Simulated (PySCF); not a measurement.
**Substituent effects on chemical shifts**

Parent skeleton `[CH3:1][NH:2][CH2:3][SiH2:4][C:5]#[N:6]`; one hydrogen on atom 1 is replaced by X. Hydrogens on one atom are averaged.

Theoretical values (PySCF): geometry: GFN2-xTB, GIAO PBE0/pcSseg-1 shieldings. Equivalent nuclei averaged, single conformer, no solvent, relativity neglected.

Referencing at the same level of theory: ¹³C (186.93 ppm) and ²⁹Si (349.16 ppm) and ¹H (31.72 ppm) vs TMS; ¹⁵N (267.73 ppm) vs NH3.

Problem. Give δ (ppm) for X = CF3, ethynyl, CH=NMe, CHF2, propynyl, cBu, CH2SiH3, isopropenyl, CH3.

Solution. 
| X | SMILES | C1 | N2 | C3 | Si4 | C5 | N6 | H(C1) | H(C3) | H(Si4) |
| --- | --- | --- | --- | --- | --- | --- | --- | --- | --- | --- |
| CF3 | N#C[SiH2]CNCC(F)(F)F | 58.8 | 31.4 | 38.0 | -74.7 | 122.5 | 367.4 | 3.32 | 2.87 | 4.38 |
| ethynyl | C#CCNC[SiH2]C#N | 42.6 | 48.0 | 39.0 | -71.9 | 125.5 | 371.3 | 3.54 | 2.90 | 4.62 |
| CH=NMe | C/N=C\CNC[SiH2]C#N | 54.6 | 38.0 | 37.6 | -69.6 | 123.4 | 364.5 | 3.59 | 2.65 | 4.38 |
| CHF2 | N#C[SiH2]CNCC(F)F | 62.0 | 38.1 | 39.4 | -73.4 | 122.6 | 367.6 | 3.03 | 2.74 | 4.42 |
| propynyl | CC#CCNC[SiH2]C#N | 47.3 | 50.4 | 38.5 | -68.0 | 123.9 | 366.4 | 3.53 | 2.47 | 4.45 |
| cBu | N#C[SiH2]CNCC1CCC1 | 65.6 | 49.9 | 40.0 | -65.1 | 126.2 | 366.9 | 2.89 | 2.87 | 4.37 |
| CH2SiH3 | N#C[SiH2]CNCC[SiH3] | 53.8 | 63.6 | 39.1 | -73.8 | 126.4 | 372.3 | 3.11 | 3.12 | 4.19 |
| isopropenyl | C=C(C)CNC[SiH2]C#N | 66.8 | 53.9 | 39.6 | -74.2 | 123.1 | 366.3 | 3.27 | 2.79 | 4.39 |
| CH3 | CCNC[SiH2]C#N | 47.8 | 50.7 | 35.0 | -68.3 | 126.3 | 365.8 | 3.14 | 3.04 | 4.40 |

Problem. Which position responds most, and to which substituents?

Solution. N2: from 31.4 ppm with CF3 to 63.6 ppm with CH2SiH3.

Experimental scales use liquid or dissolved standards, which lie at an offset from isolated NH3 (liquid NH3: subtract about 20 ppm). Unscaled 15N shifts of sp2 nitrogen come out 20 to 40 ppm too high even then.

Run times: 9 timed runs behind this (PBE0/pcSseg-1 NMR shielding; inputs of 16 to 24 atoms) took 26 to 65 s of wall time each (median 54 s), on one thread of various Arm Neoverse processors. The hosts were shared with other jobs.
